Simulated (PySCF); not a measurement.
**Radial density of Fm⁶²⁺ (fermium, charge +62)**

UHF, [Kr] 4d2, high-spin 3F determinant. Calculation: PySCF 2.14, in an even-tempered Gaussian basis (17 s from 10 bohr⁻², ratio 2.5; 11 p from 13 bohr⁻², ratio 2.5; 8 d from 13 bohr⁻², ratio 2.5; 4 f from 53 bohr⁻², ratio 2.7; 3 g from 80 bohr⁻², ratio 2.7); the non-relativistic Hamiltonian (point nucleus).

```tsv
r (bohr)	4πr²ρ (e/bohr)	4πr²(ρα − ρβ)
0.000266	0.6090	0.0000
0.000447	1.662	0.0000
0.000751	4.423	0.0000
0.00126	11.30	0.0000
0.00213	26.91	-0.0001
0.00358	57.04	-0.0002
0.00601	99.74	-0.0002
0.0101	129.5	0.0015
0.0170	123.2	0.0278
0.0286	145.3	0.2979
0.0481	184.5	1.8525
0.0810	151.3	4.1236
0.136	153.3	0.1429
0.229	56.37	8.1458
0.385	25.12	3.8232
0.648	0.2181	0.0430
```

A non-relativistic calculation at this Z misses sizeable relativistic shifts. Spin-orbit coupling is strong in this species (close to jj coupling), so the high-spin LS determinant is a model state, not a physical level.
